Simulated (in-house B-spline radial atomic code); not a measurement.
## Ionising Th4+ with different functionals

Computed with an all-electron radial atomic-structure program (B-spline basis): four-component Dirac-Coulomb Hamiltonian, Fermi nucleus of rms radius 5.7848 fm, spin-restricted, spherical fractional occupations for the functionals. The ionisation energy is the difference of two self-consistent energies, [Xe] 4f14 5d10 6s2 6p6 → [Xe] 4f14 5d10 6s2 6p5, without Breit or QED terms; ε is the level of the shell that loses the electron (mean over j). The electron is taken from both j subshells in proportion to 2j + 1, so the result is a j average, not the step between ground levels.

Hybrids are left out here: with spherical fractional occupations of an open shell their exact exchange keeps a self-interaction that integer-occupation calculations don't have.

| method | rung | ΔSCF (eV) | -ε(6p) (eV) |
| --- | --- | --- | --- |
| LDA VWN5 | LDA | 61.85 | 55.82 |
| relativistic LDA | LDA | 61.78 | 55.75 |
| LDA PW92 | LDA | 61.85 | 55.81 |
| LDA exchange-only | LDA | 60.27 | 54.25 |
| PBE | GGA | 61.58 | 55.57 |
| PBEsol | GGA | ? | ? |
| BLYP | GGA | 61.37 | 55.35 |
| RPBE | GGA | 61.53 | 55.53 |
| PW91 | GGA | 61.66 | 55.64 |
| BP86 | GGA | 61.71 | 55.69 |
| AM05 | GGA | 61.65 | 55.63 |
| OLYP | GGA | ? | ? |

Task: What does PBEsol give?

Result: ΔSCF 61.65 eV, and -ε(6p) = 55.63 eV.

Task: What does OLYP give?

Result: ΔSCF 61.70 eV, and -ε(6p) = 55.68 eV.

Task: How do they compare with the NIST value?

Result: NIST lists 58 eV ± 1.9 (tabulated theory, ground level to ground level). Errors run from +2.27 to +3.85 eV. The correlated functionals all miss on the same side by more than they spread, so the cause is common to them (Breit-QED terms, spin polarisation, the choice among j levels, multiplet and fine-structure energies, or a listed next ion that isn't the cheapest removal here) and closeness doesn't rank the functionals.

Cost: 12 timed runs behind this took 3.5 to 4.2 s of wall time each (median 3.8 s), on one thread (processor not recorded).
